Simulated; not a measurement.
The numbers below are computed, except where a source is named.
All-electron atom: Xe2+ in [Kr] 4d10 5s2 5p3 5d1 (not the ground configuration).

Level of theory: Dirac Kohn-Sham, XLYP, spin-unpolarised, spherical densities, point nucleus; open shells are shared between the two j in proportion to 2j + 1 (a radial shooting solver on a logarithmic mesh with Libxc functionals).

Energy parts (Ry):
part                        energy
total                 -14899.50461
kinetic                15831.05334
electron-nucleus      -36137.02740
Hartree                 5781.87067
exchange-correlation    -375.40122

Orbitals (lengths in bohr, moments of r in powers of bohr; <r^-3> diverges for s and p1/2; r(max) is where P^2 peaks):
| orbital | occ. | eigenvalue (Ry) | <1/r> | r(max) | <r^-3> | <r^4> |
|---|---|---|---|---|---|---|
| 1s1/2 | 2 | -2526.886 | 58.13 | 0.01715 | - | 2.433e-06 |
| 2s1/2 | 2 | -394.6383 | 13.59 | 0.09709 | - | 0.0004109 |
| 2p1/2 | 2 | -370.8884 | 13.57 | 0.07437 | - | 0.0002616 |
| 2p3/2 | 4 | -347.0128 | 12.47 | 0.07925 | 5572 | 0.0003162 |
| 3s1/2 | 2 | -82.13101 | 4.859 | 0.2791 | - | 0.01749 |
| 3p1/2 | 2 | -72.26045 | 4.770 | 0.2656 | - | 0.01659 |
| 3p3/2 | 4 | -67.72658 | 4.498 | 0.2764 | 1082 | 0.01920 |
| 3d3/2 | 4 | -50.35473 | 4.356 | 0.2241 | 174.1 | 0.01543 |
| 3d5/2 | 6 | -49.39642 | 4.286 | 0.2272 | 160.5 | 0.01615 |
| 4s1/2 | 2 | -16.26715 | 1.969 | 0.6611 | - | 0.4932 |
| 4p1/2 | 2 | -12.77222 | 1.861 | 0.6768 | - | 0.6063 |
| 4p3/2 | 4 | -11.86499 | 1.772 | 0.7010 | 216.9 | 0.7019 |
| 4d3/2 | 4 | -6.20962 | 1.531 | 0.7428 | 27.28 | 1.291 |
| 4d5/2 | 6 | -6.06260 | 1.509 | 0.7512 | 24.92 | 1.356 |
| 5s1/2 | 2 | -3.03411 | 0.7455 | 1.586 | - | 18.04 |
| 5p1/2 | 1 | -2.16286 | 0.6494 | 1.764 | - | 31.40 |
| 5p3/2 | 2 | -2.04342 | 0.6217 | 1.833 | 28.50 | 36.50 |
| 5d3/2 | 0.4 | -0.94933 | 0.4202 | 2.541 | 2.015 | 180.1 |
| 5d5/2 | 0.6 | -0.93860 | 0.4153 | 2.572 | 1.845 | 187.5 |

The highest occupied level is 5d5/2 at -12.770 eV. Summed over all electrons, <r^2> = 48.01 bohr^2, which gives a Langevin (diamagnetic) susceptibility term of -38 x 10^-6 cm^3/mol.

Run time: the calculation behind this took 0.17 s of wall time on one thread (processor not recorded).
